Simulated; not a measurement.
Q: Species: Ts I. Configuration: [Rn] 5f14 6d10 7s2 7p5 (a chosen configuration; the ground configuration is not known). All-electron calculation, Dirac Kohn-Sham, PBE, spin-unpolarised, spherical densities, finite nucleus; open shells fill j = l - 1/2 first; Fermi nuclear charge, rms radius 6.13 fm (estimated from 0.836 A^(1/3) + 0.57 fm). Program: a radial shooting solver on a logarithmic mesh with Libxc functionals.

Spin-orbit splittings of the eigenvalues, e(l+1/2) - e(l-1/2), with zeta = 2 splitting/(2l+1) and mean radii in bohr:

shell  occ.  splitting (eV)  zeta (eV)  <r> j=l-1/2  <r> j=l+1/2
2p        6           14030       9351      0.02801      0.04237
3p        6               ?          ?      0.09029       0.1159
3d       10           547.7      219.1      0.09851       0.1053
4p        6           988.5      659.0       0.2060       0.2522
4d       10           151.0      60.42       0.2430       0.2548
4f       14           45.08      12.88       0.2337       0.2392
5p        6           292.3      194.8       0.4191       0.5071
5d       10           39.90      15.96       0.5307       0.5555
5f       14           9.145      2.613       0.6200       0.6344
6p        6           68.31      45.54       0.8674        1.081
6d       10           6.226      2.490        1.310        1.398
7p        5           7.583      5.055        2.217        3.185

Estimate the 3p splitting.

A: 3418 eV (zeta = 2279 eV).

The calculation behind this took 0.28 s of wall time on one thread of Arm Neoverse N1. The host was shared with other jobs.
